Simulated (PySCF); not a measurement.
C5H6FP.
Z-matrix (Å and degrees, GFN2-xTB geometry), rows numbered from 1:
```
C 
C   1  1.3216
C   2  1.4844  1  124.15
P   3  1.8981  2  113.62  1   103.16
C   4  1.8562  3  102.49  2   -34.95
C   5  1.3075  4   67.75  3    94.67
F   6  1.3208  4  147.07  5  -178.75
H   1  1.0780  2  121.59  3     1.76
H   1  1.0763  2  122.01  3  -179.15
H   2  1.0827  1  120.11  3   178.12
H   3  1.0938  2  111.04  1  -137.38
H   3  1.0934  2  111.31  1   -16.99
H   5  1.0664  4  147.54  6   178.41
```

The calculation used TDDFT B3LYP/def2-SVPD, vertical, gas phase, core orbitals frozen in the response in PySCF 2.14.0, density-fitted response routines.

Lowest singlets, with some entries withheld (?).

```tsv
state	λ (nm)	f	main configurations (H = HOMO, L = LUMO)
S1	?	?	?
S2	243.6	0.043	H→L+1 (74%), H→L (21%)
S3	217.9	0.074	H→L+2 (87%)
S4	207.7	0.013	H-1→L (59%), H-1→L+1 (31%)
S5	200.1	0.0071	H-1→L+1 (50%), H→L+3 (24%), H-1→L (15%)
S6	198.4	0.014	H→L+3 (62%), H-1→L+1 (13%), H-2→L (9%)
S7	?	?	?
S8	189.3	0.022	H→L+4 (46%), H-2→L (39%)
```

**Question.** Supply the missing values.

**Answer.** 
- S1: λ = 252.4 nm; f = 0.0066; H→L (74%), H→L+1 (23%)
- S7: λ = 192.1 nm; f = 0.022; H→L+4 (45%), H-2→L (26%), H-2→L+1 (11%)

**Question.** Where do the lowest triplets lie (Tamm–Dancoff)?

**Answer.** T1 4.08 eV, H→L (82%), H-1→L+2 (9%); T2 4.25 eV, H→L+1 (87%); T3 4.32 eV, H-1→L (42%), H→L+2 (33%), H-1→L+1 (9%). E(S1) − E(T1) = +0.83 eV.

**Question.** What is the mean static polarisability from the same response equations?

**Answer.** 82.9 au (12.28 Å³), with principal values 72.7, 82.9 and 93.0 au.

**Question.** How far apart are S3 and S8, in eV and cm⁻¹?

**Answer.** 6.551 − 5.690 = 0.861 eV, or about 6940 cm⁻¹.

The run took about 90 s of CPU time (with the writing of density and orbital grids) (one thread, shared machine).

One conformer stands for the species.
